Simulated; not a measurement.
fac-La(acnac)3 (C15H24LaN3O3), 46 atoms. Hardware: 2 threads of AMD EPYC 7R13 on a shared host and a share (18 GiB) of an NVIDIA H100 80GB HBM3.

In the def2 sets La takes a core potential; there is no spin–orbit coupling. Correlated methods freeze 21 core orbitals; core or outer-core shells of La are correlated, in sets that lack core-valence functions. Single mean-field runs in def2-SVP, def2-TZVP are fitted with def2-universal-jkfit.

Task: How many basis functions does each of these runs have, and roughly what does it cost? PBE-D4/def2-TZVP, charge 0 singlet, energy and forces, from earlier orbitals; MP2/def2-SVP, charge 0 singlet, energy, from earlier orbitals; r2SCAN0-D4/def2-TZVP, charge 0 singlet, energy, from earlier orbitals; PBE-D4/def2-SVP, charge 0 singlet, relaxation, 30 steps; RPA@PBE/def2-SVP, charge 0 singlet, energy, from earlier orbitals; PBE-D4/def2-SVP, charge 0 singlet, energy, from earlier orbitals; PBE0-D4/def2-SVP, charge 0 singlet, energy, from earlier orbitals; r2SCAN-D4/def2-TZVP, charge 0 singlet, energy, from earlier orbitals; PBE0-D4/def2-TZVP, charge 0 singlet, energy, from earlier orbitals.

Result: Other jobs shared the machine, so times can vary by a factor of up to 3.

```
                                                                         run  functions  fitting or Cholesky vectors  wall time  peak host memory (GiB)
           PBE0-D4/def2-SVP, charge 0 singlet, energy, from earlier orbitals        446                         2246      4.8 s                    0.88
          PBE0-D4/def2-TZVP, charge 0 singlet, energy, from earlier orbitals        835                         2246        9 s                     1.1
            PBE-D4/def2-SVP, charge 0 singlet, energy, from earlier orbitals        446                         2246        9 s                    0.89
               MP2/def2-SVP, charge 0 singlet, energy, from earlier orbitals        446                         4583       11 s                     1.1
        r2SCAN-D4/def2-TZVP, charge 0 singlet, energy, from earlier orbitals        835                         2246       11 s                     1.2
           RPA@PBE/def2-SVP, charge 0 singlet, energy, from earlier orbitals        446                         4583       13 s                     2.5
       r2SCAN0-D4/def2-TZVP, charge 0 singlet, energy, from earlier orbitals        835                         2246       14 s                     1.2
PBE-D4/def2-TZVP, charge 0 singlet, energy and forces, from earlier orbitals        835                         2246       16 s                     1.1
                     PBE-D4/def2-SVP, charge 0 singlet, relaxation, 30 steps        446                         2246    2.4 min                    0.94
```
